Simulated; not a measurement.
Starting geometry of a relaxation: Al2(mu-H)2(OH)4 (intended: bonds 1 Al–Al, 2 Al–H, 4 Al–O, 4 H–O; the two hydrides start as unsymmetrical bridges, each listed as bonded to its nearer Al only), torsions set: O4-Al1-Al2-O9 = 120 deg.

```xyz
12

Al     1.2738    -0.0218     0.0023
Al    -1.2670     0.1644     0.0629
H     -0.2449    -0.7361    -0.8774
O      2.0336     0.0738     1.4480
H      2.4119     0.1542     2.3101
O      1.9417     0.0791    -1.4885
H      2.2168     0.0845    -2.3907
H      0.0797    -1.1649     0.0307
O     -1.9247     1.4032    -0.7787
H     -2.1847     2.1319    -1.3203
O     -2.0010    -0.7834     1.1771
H     -2.3352    -1.3849     1.8242
```
Charge 0, spin multiplicity 1.

Question: Describe the outcome of relaxing it with PBE0/def2-TZVP, restricted as run.

Answer: After 33 energy evaluations the energy has fallen by 7.22 eV and it rearranges. Against the intended bonding: Newly counted as bonds: Al1–O9 (3.59 → 1.84 Å), Al2–H8 (1.89 → 1.74 Å). H3 leaves its bridging position and ends terminal on Al2, so the product is (HO)2Al(mu-H)(mu-OH)AlH(OH). The end point (C1): minimum.

Final geometry:
Bonds (Å): Al1–Al2 2.700, Al1–O4 1.693, Al1–O6 1.690, Al1–H8 1.749, Al1–O9 1.842, Al2–H3 1.577, Al2–H8 1.744, Al2–O9 1.834, Al2–O11 1.703, O4–H5 0.955, O6–H7 0.954, O9–H10 0.959, O11–H12 0.955; angles (°): Al2–Al1–O4 116.1, Al2–Al1–O6 126.6, Al2–Al1–H8 39.3, Al2–Al1–O9 42.6, O4–Al1–O6 117.0, O4–Al1–H8 112.2, O4–Al1–O9 113.7, O6–Al1–H8 112.0, O6–Al1–O9 115.2, H8–Al1–O9 81.5, Al1–Al2–H3 126.4, Al1–Al2–H8 39.5, Al1–Al2–O9 42.9, Al1–Al2–O11 110.2, H3–Al2–H8 110.4, H3–Al2–O9 116.4, H3–Al2–O11 123.3, H8–Al2–O9 81.8, H8–Al2–O11 110.3, O9–Al2–O11 106.9, Al1–O4–H5 123.0, Al1–O6–H7 124.6, Al1–H8–Al2 101.2, Al1–O9–Al2 94.5, Al1–O9–H10 125.8, Al2–O9–H10 125.7, Al2–O11–H12 123.8.

Bonds are judged by distance (1.2 times the sum of covalent radii, 1.32 for bridging hydrogen, 1.5 where pieces are held stiffly; atoms across a flat four-ring of two O, N, S or halogen bridges, and doubly bridged s-block atoms, are not joined).
